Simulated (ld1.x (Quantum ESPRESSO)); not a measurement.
# An all-electron radial function and its pseudo partner (curium)

Columns: radius, all-electron u(r) and pseudo u(r) of the 7s shell (level -7.12 eV) of curium in the configuration [Rn] 5f7 6d1 7s1.5 7p0; PBE, scalar-relativistic, PAW scheme, ld1.x (Quantum ESPRESSO) 7.5.

| r (bohr) | all-electron | pseudo |
| --- | --- | --- |
| 0.222 | -0.1290 | 0.0438 |
| 0.445 | 0.1697 | 0.0889 |
| 0.668 | 0.0376 | 0.1359 |
| 0.890 | -0.2197 | 0.1852 |
| 1.112 | -0.2885 | 0.2370 |
| 1.335 | -0.1972 | 0.2911 |
| 1.558 | -0.0337 | 0.3463 |
| 1.780 | 0.1395 | 0.4007 |
| 2.002 | 0.2922 | 0.4528 |
| 2.225 | 0.4135 | 0.5005 |
| 2.448 | 0.5012 | 0.5415 |
| 2.670 | 0.5586 | 0.5733 |
| 2.892 | 0.5911 | 0.5946 |
| 3.115 | 0.6037 | 0.6039 |
| 3.338 | 0.6005 | 0.6005 |
| 3.560 | 0.5855 | 0.5855 |
| 3.782 | 0.5619 | 0.5619 |
| 4.005 | 0.5321 | 0.5321 |
| 4.228 | 0.4983 | 0.4983 |
| 4.450 | 0.4626 | 0.4626 |
| 4.672 | 0.4261 | 0.4261 |
| 4.895 | 0.3898 | 0.3898 |
| 5.118 | 0.3546 | 0.3546 |
| 5.340 | 0.3212 | 0.3212 |
| 5.562 | 0.2898 | 0.2898 |
| 5.785 | 0.2604 | 0.2604 |

Q: How many radial nodes do the two functions have?

A: The all-electron 7s function has n − l − 1 = 6 (the table is too coarse to show those close to the nucleus); the pseudo-wave has 0, since the states of the same l below it are removed with the core.

Q: At about which radius was the pseudo-wave matched?

A: 3.30 bohr, where the columns begin to agree (steps of 0.22 bohr).

Q: Where does each function peak?

A: Outermost all-electron maximum near 3.12 bohr, pseudo maximum near 3.12 bohr (to the table’s step).

Q: Is the pseudo-wave norm-conserving?

A: No, it belongs to a PAW set: the norm inside the radius is not constrained, and the difference is carried by the augmentation charge.

Timing: the calculation behind this needed 1.7 s on one thread (processor not recorded).
